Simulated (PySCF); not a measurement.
Compound: C5H13N2 (doublet state).
Geometry (GFN2-xTB, Å), atoms numbered from 1 in this order:
```xyz
20
C5H13N2 angstrom
C     -2.1931    1.3511   -0.4747
C     -1.8290   -0.1242   -0.5743
C     -0.5768   -0.4584    0.2530
N     -0.3055   -1.9110    0.3268
C      0.6183    0.2380   -0.2848
N      1.7461    0.3867    0.5059
C      3.0572    0.2763   -0.0874
H     -1.3523    1.9645   -0.7892
H     -2.4408    1.6122    0.5518
H     -3.0497    1.5781   -1.1056
H     -1.6434   -0.3878   -1.6193
H     -2.6670   -0.7330   -0.2210
H     -0.7453   -0.1451    1.2934
H     -0.1322   -2.2696   -0.6079
H     -1.1161   -2.4011    0.6953
H      0.7540    0.3370   -1.3478
H      1.6616   -0.0867    1.3968
H      3.0954    0.9061   -0.9757
H      3.3096   -0.7512   -0.3813
H      3.8039    0.6287    0.6235
```

The hyperfine couplings belong to this conformer and change with its torsions.

Identity: `N[C@H](CC)[CH]NC` [radical].

Computed, not measured: UKS B3LYP, pcH-1 on C H N, non-relativistic, mean-field spin-orbit, GIAO in PySCF. Geometry: GFN2-xTB, one conformer, isolated molecule. A GFN2-xTB geometry isn't a minimum of the functional, and hyperfine couplings can be far from their values at a DFT geometry. Stability of the SCF solution: not tested.

Principal values of hyperfine tensors in MHz (contact and dipolar terms together), for some of the nuclei:

```csv
atom,isotope,A1,A2,A3
C5,13C,46.35,46.58,245.44
H16,1H,-80.26,-47.76,-16.04
N4,14N,33.92,34.07,38.66
N6,14N,22.08,22.75,58.37
H13,1H,23.72,25.30,38.08
H19,1H,24.55,25.25,33.56
H15,1H,18.26,19.30,25.92
C7,13C,13.53,14.86,20.76
```

**Question.** Give the isotropic coupling of each nucleus in MHz and in mT (g = 2.0027), and the anisotropic part.

**Answer.** a_iso = (A1 + A2 + A3)/3, Ti = Ai − a_iso; 1 mT corresponds to 28.030 MHz.

```json
{"atom": "C5", "a_iso (MHz)": "112.79", "a_iso (mT)": "4.024", "T1": "-66.44", "T2": "-66.21", "T3": "132.65"}
{"atom": "H16", "a_iso (MHz)": "-48.02", "a_iso (mT)": "-1.713", "T1": "-32.24", "T2": "0.26", "T3": "31.98"}
{"atom": "N4", "a_iso (MHz)": "35.55", "a_iso (mT)": "1.268", "T1": "-1.63", "T2": "-1.48", "T3": "3.12"}
{"atom": "N6", "a_iso (MHz)": "34.40", "a_iso (mT)": "1.227", "T1": "-12.32", "T2": "-11.65", "T3": "23.97"}
{"atom": "H13", "a_iso (MHz)": "29.03", "a_iso (mT)": "1.036", "T1": "-5.32", "T2": "-3.73", "T3": "9.04"}
{"atom": "H19", "a_iso (MHz)": "27.79", "a_iso (mT)": "0.991", "T1": "-3.24", "T2": "-2.54", "T3": "5.77"}
{"atom": "H15", "a_iso (MHz)": "21.16", "a_iso (mT)": "0.755", "T1": "-2.90", "T2": "-1.86", "T3": "4.76"}
{"atom": "C7", "a_iso (MHz)": "16.38", "a_iso (mT)": "0.584", "T1": "-2.85", "T2": "-1.52", "T3": "4.37"}
```

**Question.** What spin density at the nucleus of C7 lies behind its contact coupling (g_N = 1.40482)?

**Answer.** a_FC = (2μ0/3) gₑ μB g_N μN ρ(0)/(2S·h) = 800.24 MHz × g_N × ρ(0)/(2S), with ρ in bohr⁻³. With a_FC = 16.38 MHz and 2S = 1, ρ(0) = 0.01457 bohr⁻³.

**Question.** C3 (13C, g_N = 1.40482) isn't in the table. Its spin density at the nucleus is -0.01272 bohr⁻³. What is its contact coupling?

**Answer.** By the same relation, a_FC = -14.30 MHz. Its full tensor has the principal values -15.89, -15.44, -11.56 MHz.

**Question.** Name the largest traceless tensor T of the table and describe it.

**Answer.** C5: -66.4, -66.2, 132.6 MHz, axial, in the ratio −1:−1:+2, the form that spin in one p orbital centred on that nucleus gives.

**Question.** In a single crystal, with the field along each principal axis of the tensor of C5 in turn, what first-order splitting does this nucleus give (isotropic g, quadrupole terms neglected)?

**Answer.** 2 lines (I = 1/2), spaced by |A_i|/(g × 13.996): 1.65, 1.66, 8.76 mT along the axes of A1, A2 and A3.

The PySCF run behind this (20 atoms in its input) took 78 s (wall time) on one thread of Arm Neoverse V2, with a peak memory of 0.97 GiB. The host was shared with other jobs, which can slow a run.
